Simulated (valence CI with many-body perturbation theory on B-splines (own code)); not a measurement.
# Level structure of Ac³⁹⁺

Method: configuration interaction combined with many-body perturbation theory (CI+MBPT): four valence electrons over a frozen Dirac-Fock core [Kr] 4d10, radial functions for each j: 7 s, 7 p, 7 d, 7 f, 4 g, 2 h, with the one-electron correlation potential Σ1, the two-electron term Σ2, the three-electron term Σ3, Breit, model QED; selected CI, second order for the rest, scaled by the run's own slope (own B-spline code, finite nucleus).

The last digits are not significant, and no measured levels were compared; by estimate large intervals hold to a few tenths of a per cent, small ones and those within an open d or f shell to about a per cent. Excitations out of the core, of the other parity, are not computed and may begin above about 231 eV (a cautious bound); beyond it only levels of the ground parity were kept, without lifetimes.

Levels 91 to 122 of 122, with energies above the lowest level, (4f5/2^4) J=4. "Leading %" is the weight of the configuration and term that name the level; weights of strongly mixed levels are sums over their largest components and can fall short. In the jj column 3d3/2^4 stands for four electrons in 3d with j = 3/2. Lifetimes count E1, E2, E3, M1 and M2 decay at the calculated energies, and are blank where another channel may lead or the interval is too uncertain; long ones can be off by a factor of two.

| No. | Configuration | Term | J | E (× 10³ cm⁻¹) | Leading % | Leading jj | Lifetime |
| --- | --- | --- | --- | --- | --- | --- | --- |
| 91 | 4f4 | 1F | 3 | 418.77 | 56 | 4f5/2 4f7/2^3 (88 %) | 46.0 μs |
| 92 | 4f4 | 3F | 2 | 421.12 | 44 | 4f5/2 4f7/2^3 (65 %) |  |
| 93 | 4f4 | 1H | 5 | 431.45 | 39 | 4f5/2 4f7/2^3 (64 %) |  |
| 94 | 4f4 | 3P | 2 | 443.84 | 44 | 4f5/2^2 4f7/2^2 (48 %) |  |
| 95 | 4f4 | 3P | 0 | 446.71 | 56 | 4f5/2 4f7/2^3 (72 %) |  |
| 96 | 4f4 | 1G | 4 | 456.40 | 49 | 4f5/2^2 4f7/2^2 (40 %) |  |
| 97 | 4f4 | 3F | 3 | 470.17 | 73 | 4f5/2 4f7/2^3 (98 %) |  |
| 98 | 4f4 | 1I | 6 | 470.94 | 68 | 4f5/2 4f7/2^3 (56 %) |  |
| 99 | 4f4 | 3F | 4 | 488.51 | 45 | 4f7/2^4 (74 %) |  |
| 100 | 4f4 | 3H | 6 | 489.86 | 58 | 4f5/2 4f7/2^3 (48 %) |  |
| 101 | 4f4 | 3H | 5 | 491.33 | 62 | 4f5/2 4f7/2^3 (95 %) |  |
| 102 | 4f4 | 1D | 2 | 495.59 | 40 | 4f7/2^4 (65 %) |  |
| 103 | 4f4 | 3P | 1 | 495.70 | 90 | 4f5/2 4f7/2^3 (95 %) |  |
| 104 | 4f4 | 1G | 4 | 523.68 | 61 | 4f5/2 4f7/2^3 (51 %) |  |
| 105 | 4f4 | 3P | 0 | 529.26 | 53 | 4f7/2^4 (49 %) |  |
| 106 | 4f4 | 1D | 2 | 594.07 | 83 | 4f5/2 4f7/2^3 (38 %) |  |
| 107 | 4f4 | 1S | 0 | 679.05 | 81 | 4f7/2^4 (46 %) |  |
| 108 | 4f3.5p | 5K | 5 | 3123.4 | 46 | 4f5/2^3 5p1/2 (96 %) |  |
| 109 | 4f3.5p | 3H | 4 | 3138.9 | 43 | 4f5/2^3 5p1/2 (94 %) |  |
| 110 | 4f3.5p | 3F | 2 | 3180.8 | 40 | 4f5/2^3 5p1/2 (95 %) |  |
| 111 | 4f3.5p | 3D | 1 | 3187.3 | 41 | 4f5/2^3 5p1/2 (95 %) |  |
| 112 | 4f3.5p | 5K | 6 | 3210.0 | 51 | 4f5/2^2 4f7/2 5p1/2 (98 %) |  |
| 113 | 4f3.5p | 3G | 3 | 3211.5 | 34 | 4f5/2^3 5p1/2 (91 %) |  |
| 114 | 4f3.5p | 5I | 5 | 3216.1 | 32 | 4f5/2^2 4f7/2 5p1/2 (97 %) |  |
| 115 | 4f3.5p | 3F | 2 | 3220.3 | 36 | 4f5/2^3 5p1/2 (89 %) |  |
| 116 | 4f3.5p | 3I | 5 | 3242.1 | 22 | 4f5/2^2 4f7/2 5p1/2 (95 %) |  |
| 117 | 4f3.5p | 3H | 4 | 3245.1 | 26 | 4f5/2^2 4f7/2 5p1/2 (94 %) |  |
| 118 | 4f3.5p | 3L | 7 | 3252.7 | 29 | 4f5/2^2 4f7/2 5p1/2 (84 %) |  |
| 119 | 4f3.5p | 5G | 3 | 3256.5 | 36 | 4f5/2^2 4f7/2 5p1/2 (98 %) |  |
| 120 | 4f3.5p | 5G | 2 | 3257.9 | 25 | 4f5/2^2 4f7/2 5p1/2 (96 %) |  |
| 121 | 4f3.5p | 5P | 1 | 3260.5 | 37 | 4f5/2^2 4f7/2 5p1/2 (97 %) |  |
| 122 | 4f3.5p | 5H | 6 | 3261.0 | 23 | 4f5/2^2 4f7/2 5p1/2 (80 %) |  |

Timing: the calculation behind this needed 2.8 min of wall time on one thread of Intel Xeon at 2.3 GHz. The host was shared, so the time is rough.
